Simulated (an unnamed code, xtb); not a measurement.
Final energies of Si(Vi)(OMe)3, multiplicity 1 in kcal/mol relative to the start "reference geometry (rough xTB geometry)", each level at its own relaxed geometry (xtb for GFN2-xTB, else the unnamed code in def2-SVP; the unnamed code runs restricted). A star marks a level that ends at another structure (bonds, symmetry or shape) than PBE0. An optimiser finds the nearest stationary point, so a lower structure may exist.

The structure taken as zero, at PBE0/def2-SVP:

```xyz
21

C      0.9806    -1.9107    -1.9710
C      0.1134    -0.9205    -1.7280
Si    -0.1214    -0.1700    -0.0509
O      0.0796     1.4765    -0.1082
C      1.1721     2.1560    -0.6595
O      0.9536    -0.9293     0.9423
C      0.9437    -0.8865     2.3443
O     -1.6226    -0.3781     0.5986
C     -2.7564     0.4242     0.4235
H      1.6004    -2.3270    -1.1698
H      1.1057    -2.3463    -2.9691
H     -0.4860    -0.5363    -2.5646
H      0.9011     3.2138    -0.8024
H      2.0533     2.1170     0.0052
H      1.4719     1.7444    -1.6406
H     -0.0730    -1.0272     2.7484
H      1.3359     0.0739     2.7234
H      1.5869    -1.6932     2.7285
H     -2.4940     1.4910     0.3251
H     -3.4167     0.3069     1.2973
H     -3.3278     0.1216    -0.4725
```
Charge 0, spin multiplicity 1.

Some of these ends are very flat (a mode under 20 cm⁻¹), so their symmetry is not resolved and earns no star.

```tsv
start	ends at PBE0 as	GFN2-xTB	PBE	PBE0
ligands placed rigidly round Si3: trigonal monopyramidal	same bonds, tetrahedral (C1); against the zero: another conformation, C–C–Si–O torsions 23/93/145° against 2/116/126°	1.0*	1.4	[?]
reference geometry (rough xTB geometry)	same bonds, tetrahedral (C1)	0.0	0.0	0.0
square planar, trans C/O, O/O	same bonds, tetrahedral (C1); against the zero: another conformation, C–O–Si–O torsions 15/53/61/63/104/178° against 35/43/68/72/155/176°	0.8*	0.5	[?]
```

Problem. Estimate the withheld PBE0 energies.

Solution. 
- ligands placed rigidly round Si3: trigonal monopyramidal, PBE0: 1.6
- square planar, trans C/O, O/O, PBE0: 0.6

* ligands placed rigidly round Si3: trigonal monopyramidal, GFN2-xTB: same bonds, four-coordinate with largest angles of 115° and 115° (C1); against PBE0: C–Si 1.90 against 1.86 Å; C–O–Si–C torsions 37/66/76° against 36/71/171°.
* square planar, trans C/O, O/O, GFN2-xTB: same bonds, four-coordinate with largest angles of 116° and 115° (C1); against PBE0: another conformation, C–O–Si–C torsions 51/56/180° against 58/138/173°.
